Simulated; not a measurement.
Input for the program:
Input:
```yaml
crystal:
  periodic: [false, false, false]
  atoms:
    - {symbol: C, position_ang: [-0.02689703, 0.01898413, 2.00101260]}
    - {symbol: C, position_ang: [-0.00904766, -0.04049079, 0.66114669]}
    - {symbol: C, position_ang: [0.00789498, -0.42450959, -0.53346907]}
    - {symbol: C, position_ang: [0.02444904, 0.23607485, -1.86598431]}
    - {symbol: H, position_ang: [-0.95631018, 0.02398960, 2.57125672]}
    - {symbol: H, position_ang: [0.88696065, 0.03044252, 2.59575182]}
    - {symbol: H, position_ang: [-0.01375398, 1.34661131, -1.85047335]}
    - {symbol: H, position_ang: [0.93433358, -0.04072948, -2.41968026]}
    - {symbol: H, position_ang: [-0.82962597, -0.10066542, -2.47309051]}
basis:
  gaussian:
    orbitals: 6-311G__.json
hamiltonian:
  xc: {name: wB97X}
total_charge: -1
accuracy: high
```
The basis file holds 6-311G** in the JSON format of the Basis Set Exchange.

Question: Estimate the total energy that WB97X/6-311G** run with an electronic-structure code returns for this input.

Answer: -155.3185 Eh

Question: What is the computed number of basis functions (WB97X/6-311G**)?

Answer: 102

A gas-phase anion may not be bound at this level; its values then depend on the basis.

Question: Roughly what does it cost on one core?

Answer: around 25 core-seconds (rough).
